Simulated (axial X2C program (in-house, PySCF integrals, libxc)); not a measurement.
NCmO⁺: the levels of the configuration f(δφ)4 f(π)0

Computed with an axial X2C code built on PySCF integrals: two-component X2C with atomic mean-field Coulomb and Gaunt terms, basis N dyall-v2z, Cm dyall-v2z, O dyall-v2z (cores contracted in-house). Orbitals come from Hartree–Fock averaged over the configuration Cm f(δφ)4 f(π)0; CI then distributes these electrons over the f(δφ), f(π) shells of Cm.

N–Cm–O held linear, bonds 1.599 and 1.720 Å (the second held) (near the minimum of the configuration average).

Active spinors (ω > 0):

| shell | ω | ε (eV) | character |
| --- | --- | --- | --- |
| f(δφ) | 3/2 | -12.73 | 98% Cm f |
| f(δφ) | 5/2 | -12.55 | 100% Cm f |
| f(δφ) | 5/2 | -11.36 | 100% Cm f |
| f(δφ) | 7/2 | -10.96 | 100% Cm f |
| f(π) | 1/2 | -4.09 | 44% Cm p, 36% Cm f, 12% N p |
| f(π) | 3/2 | -1.88 | 43% Cm f, 39% Cm p, 7% O p |

Lowest levels of this model:

```
 Ω  energy (cm⁻¹)     g∥  configuration
 0              0   0.00    100% f(δφ)4
 1           2986   3.88    100% f(δφ)4
 2           5669   7.82    100% f(δφ)4
 0          14336   0.00    100% f(δφ)4
 5          15465   9.99    100% f(δφ)4
 4          17006   6.96    100% f(δφ)4
 0          18040   0.00     99% f(δφ)4
 6          18148  13.18    100% f(δφ)4
 5          21088  10.16     99% f(δφ)4
 0          21384   0.00    100% f(δφ)4
 4          22856   7.23    100% f(δφ)4
 1          22876   3.18    100% f(δφ)4
10          23104  20.09    100% f(δφ)4
 6          23213  12.82    100% f(δφ)4
 7          25184  15.92    100% f(δφ)4
 5          25240  10.07     99% f(δφ)4
 3          25851   4.08     99% f(δφ)4
 1          26440   3.51     99% f(δφ)4
```

g∥ is the magnitude of 2⟨Lz + ge Sz⟩ for the +Ω component.

This point took 1.6 s on 1 thread of AMD EPYC 9R45 96-Core Processor (Zen 5) (shared host).

There is no dynamic correlation: spin–orbit spacings and, for f shells, spacings inside one term are the most reliable numbers, splittings between terms come out too wide, and energies between configurations are not reliable, so the lowest level need not be the ground state of the molecule. At most 6 roots were kept for each Ω > 0 (twice that for Ω = 0) within 3.5 eV of the lowest, so higher up levels can be missing between those listed; levels with Ω > 0 are doubly degenerate and listed once, Ω = 0 levels singly. Some active spinors are only partly of the character that their shell is named for, so the shell names and counts are nominal. States that fill the shells left empty in the average are placed too high. The molecule was held linear; bending was not examined.
